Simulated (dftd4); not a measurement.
C4H14Ga2, singlet, at the geometry of the source list; D4 for tpssh run with dftd4.

Input for dftd4:
```
$ dftd4 mol.xyz --func tpssh --charge 0 --json dftd4.json --noedisp --property

# file mol.xyz
20

Ga     1.40220000     0.01000000     0.01130000
Ga    -1.41560000     0.01510000    -0.01860000
H     -0.01080000     1.25940000    -0.00460000
C      2.17890000    -0.00330000     1.88790000
H      2.08550000    -0.99680000     2.33800000
H      1.64900000     0.71030000     2.52730000
H      3.23910000     0.26650000     1.88230000
C      2.18010000    -0.00110000    -1.85930000
H      2.59870000    -0.98350000    -2.10350000
H      2.97740000     0.74120000    -1.97210000
H      1.39360000     0.22480000    -2.58700000
H     -0.01060000    -1.22040000    -0.02160000
C     -2.15770000    -0.00350000     1.86600000
H     -2.73730000    -0.91130000     2.06010000
H     -2.80870000     0.85650000     2.05360000
H     -1.32680000     0.03160000     2.57830000
C     -2.19940000     0.00450000    -1.88880000
H     -2.39890000    -1.02090000    -2.21870000
H     -1.49800000     0.45930000    -2.59630000
H     -3.14070000     0.56170000    -1.93430000
```

What the program printed (banner, timings and long lists left out):

```
                    ____  _____ _____     ____  _  _
      -------------|  _ \|  ___|_   _|---|  _ \| || |------------
     |             | | | | |_    | | ___ | | | | || |_           |
     |             | |_| |  _|   | ||___|| |_| |__   _|          |
     |             |____/|_|     |_|     |____/   |_|            |
     |             ===================================           |
     |            E. Caldeweyher, S. Ehlert & S. Grimme          |
     |          Mulliken Center for Theoretical Chemistry        |
     |                    University of Bonn                     |
      -----------------------------------------------------------

Rational (Becke-Johnson) damping: tpssh-D4-ATM
---------------------
  s6         1.0000
  s8         1.8590
  s9         1.0000
  a1         0.4429
  a2         4.6023
 alp        16.0000
--------------------

Atomic data, radii in Ångström:
------------------------------------------------------
   Z          R(cov)      r4/r2   hardness         EN
------------------------------------------------------
  31 Ga       1.4933     3.2394     0.3076     1.8100
   1 H        0.4267     1.0622     0.4726     2.2000
   6 C        1.0000     1.6431     0.4220     2.5500
------------------------------------------------------

Atomic reference systems (in atomic units):
----------------------------------------------------------------------------
   Z        #      CN     q+Z       C6(AA)   #      CN     q+Z       C6(AA)
----------------------------------------------------------------------------
  31 Ga     1  0.0000 31.0000     493.8971   2  0.8882 31.0287     423.7069
            3  1.7872 31.0451     253.8416
   1 H      1  0.0000  1.0000       7.6362   2  0.8942  1.0000       3.0374
   6 C      1  0.0000  6.0000      49.3833   2  0.9189  5.8288      52.1688
            3  1.9079  5.8579      35.6972   4  2.8312  5.7775      35.8445
            5  3.7487  5.7435      28.6317   6  2.9183  5.8956      32.2504
            7  0.8556  6.2103      25.6194
----------------------------------------------------------------------------

Atomic properties (in atomic units):
----------------------------------------------------------------------------
     #    Z              CN          q      C6(AA)        C8(AA)   alpha(0)
----------------------------------------------------------------------------
     1   31 Ga       3.5079     0.1936    249.4140    28038.6643    34.5843
     2   31 Ga       3.5332     0.1935    249.4160    28038.8860    34.5845
     3    1 H        1.0804    -0.0000      3.0416       36.7683     2.7235
     4    6 C        3.6262    -0.3322     31.2282      903.1740     8.1356
     5    1 H        0.9240     0.0779      2.0015       24.1942     2.2124
     6    1 H        0.9240     0.0770      2.0101       24.2993     2.2172
     7    1 H        0.9241     0.0802      1.9771       23.8994     2.1989
     8    6 C        3.6270    -0.3321     31.2225      903.0099     8.1340
     9    1 H        0.9239     0.0788      1.9915       24.0741     2.2069
    10    1 H        0.9239     0.0795      1.9841       23.9844     2.2028
    11    1 H        0.9240     0.0766      2.0141       24.3469     2.2194
    12    1 H        1.1165     0.0012      3.0195       36.5008     2.7133
    13    6 C        3.6273    -0.3322     31.2244      903.0632     8.1340
    14    1 H        0.9240     0.0792      1.9870       24.0201     2.2044
    15    1 H        0.9240     0.0792      1.9871       24.0208     2.2045
    16    1 H        0.9240     0.0769      2.0111       24.3113     2.2177
    17    6 C        3.6267    -0.3321     31.2231      903.0272     8.1345
    18    1 H        0.9239     0.0783      1.9965       24.1342     2.2097
    19    1 H        0.9239     0.0767      2.0139       24.3443     2.2193
    20    1 H        0.9240     0.0799      1.9804       23.9403     2.2008
----------------------------------------------------------------------------

Molecular properties (in atomic units):
----------------------------------------
 molecular C6                5396.5143
 molecular C8              270251.4689
----------------------------------------

Dispersion energy:      -2.0125686241762E-02 Eh

[Info] JSON dump of results written to 'dftd4.json'
```
